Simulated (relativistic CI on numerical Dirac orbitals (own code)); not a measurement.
Electric-dipole transitions in Bh75+

Calculated at this level of theory: Dirac-Coulomb-Breit CI, KLI orbitals optimised for each configuration, QED by a radiative potential, unscaled Slater integrals (own radial code, finite nucleus).

Configurations in the expansion (outside the closed core [Ar] 3d10): 4s²4p², 4s²4p4d, 4s4p³, 4s²4d², 4s²4p4f, 4p⁴, 4s4p²4d, 4s²4f², 4s4p²4f, 4p²4d², 4s²4d4f, 4s4p4d², 4p³4d, 4p²4f², 4s4p4d4f, 4p³4f, 4s4p4f², 4s²4d5s, 4s²4p5s, 4p²4d4f, 4s²4f5s, 4s²4p5p, 4s4p4d5s, 4p³5s, 4s²4p5d, 4s4p²5s, 4s4p4f5s, 4s²4p5f, 4s²4p5g, 4p²4d5s, 4s4p²5p, 4s²5s², 4p²4f5s, 4s4p²5d, 4s²4p6s, 4s4p²5f. Levels of other configurations are missing.

```
λ vac (Å)              Lower               Upper   A (s⁻¹)  E lower (eV)  E upper (eV)
   11.891   4s²4p4d ³F°2 [6]     4s²4d² ³F2 [55]  2.44e+13        996.41       2039.08
   11.997   4s4p²4d ³D1 [10]   4s4p4d² ³D°1 [91]  4.04e+13       1194.64       2228.09
   12.001   4s4p²4d ³D3 [12]  4s4p4d² ³F°4 [125]  1.29e+13       1343.77       2376.89
   12.018   4s4p²4d ³D2 [11]   4s4p4d² ³D°2 [93]  4.11e+13       1201.90       2233.53
   12.022     4s²4p² ³P0 [1]    4s²4p4d ³D°1 [7]  3.78e+13          0.00       1031.27
   12.048     4s²4p² ³P1 [2]   4s²4p4d ³P°1 [33]  2.51e+13        721.49       1750.54
   12.063     4s4p³ ¹P°1 [5]    4s4p²4d ³F2 [52]  2.07e+13        941.02       1968.86
   12.078     4s4p³ ³P°2 [4]    4s4p²4d ³G3 [50]  1.14e+13        917.06       1943.58
   12.086     4s²4p² ³P1 [2]   4s²4p4d ³D°2 [30]  1.34e+13        721.49       1747.31
   12.089     4s4p³ ¹P°1 [5]    4s4p²4d ³D1 [51]  3.60e+13        941.02       1966.63
   12.093     4s4p³ ³P°2 [4]    4s4p²4d ³D2 [48]  2.87e+13        917.06       1942.33
   12.121  4s4p²4f ³F°3 [29]  4s4p4d4f ³H4 [243]  2.56e+13       1693.18       2716.07
   12.125   4s²4p4f ³G4 [19]  4s²4d4f ³H°5 [167]  2.45e+13       1491.38       2513.93
   12.127  4s4p²4f ³F°4 [28]  4s4p4d4f ³G5 [240]  2.90e+13       1686.32       2708.74
   12.148     4s²4p² ¹D2 [3]   4s²4p4d ³F°3 [31]  2.16e+13        728.24       1748.88
   12.148     4s4p³ ³P°2 [4]    4s4p²4d ¹F3 [46]  1.40e+13        917.06       1937.69
   12.166     4s²4p² ¹D2 [3]   4s²4p4d ³D°2 [30]  2.07e+13        728.24       1747.31
   12.167    4s4p³ ³D°3 [21]  4s4p4d4f ³G4 [211]  2.42e+13       1638.66       2657.69
   12.208   4s²4p4f ³G3 [14]  4s²4d4f ³H°4 [153]  2.73e+13       1440.39       2455.97
   12.264   4s²4p4d ³F°3 [9]     4s²4d² ¹G4 [77]  1.70e+13       1152.20       2163.15
   12.302   4s²4p4d ³D°1 [7]     4s²4d² ³F2 [55]  3.13e+13       1031.27       2039.08
   13.082   4s²4p4d ³F°3 [9]    4s4p²4d ¹F3 [70]  1.22e+13       1152.20       2099.96
   13.090   4s²4p4d ³F°2 [6]    4s4p²4d ³G3 [50]  1.21e+13        996.41       1943.58
   13.119     4s²4p² ¹D2 [3]     4s4p³ ³S°1 [27]  1.76e+13        728.24       1673.31
   13.157     4s²4p² ¹D2 [3]     4s4p³ ¹D°2 [26]  1.89e+13        728.24       1670.60
   13.224   4s²4p4d ³D°1 [7]    4s4p²4d ³F2 [52]  2.01e+13       1031.27       1968.86
   13.256   4s²4p4f ³G4 [19]  4s4p²4f ³G°5 [148]  1.19e+13       1491.38       2426.69
   13.318   4s²4p4d ³F°3 [9]    4s4p²4d ³F4 [65]  9.34e+12       1152.20       2083.12
   13.334   4s²4p4d ³P°2 [8]    4s4p²4d ³D3 [64]  1.69e+13       1150.02       2079.85
   29.244     4s²4p² ¹D2 [3]    4s²4p4d ³F°3 [9]  1.64e+12        728.24       1152.20
```

Terms are leading LS components. Brackets give the number of a level in order of energy, since labels repeat. The list gives strong lines, with weight on those to low levels, without lines whose two gauges differ by over a factor of 2.5, among the lowest 400 of 1751 levels, so that lines to higher ones, which can be the strongest, are missing. Levels whose partners in the same complex of configurations lie outside the list can be far off, and so can their lines. Rates are taken at the computed energies, electric ones in the length gauge.

At this charge energies of transitions that change n are usually good to better than 1 %, and those within a shell (Δn = 0) to a few per cent.

(1) From the table, what is the radiative lifetime of 4s²4d² ³F2?

Answers

(1) The listed rates from this level add up to about 5.56e+13 s⁻¹, 100 % of its decay; with all channels τ = 1.79e-14 s.

LS names give the leading component of a level, which can be under half, so a name can repeat, a term be missing and a line seem to break the LS rules.

The calculation behind this needed 3.2 s of wall time on one thread (processor not recorded).
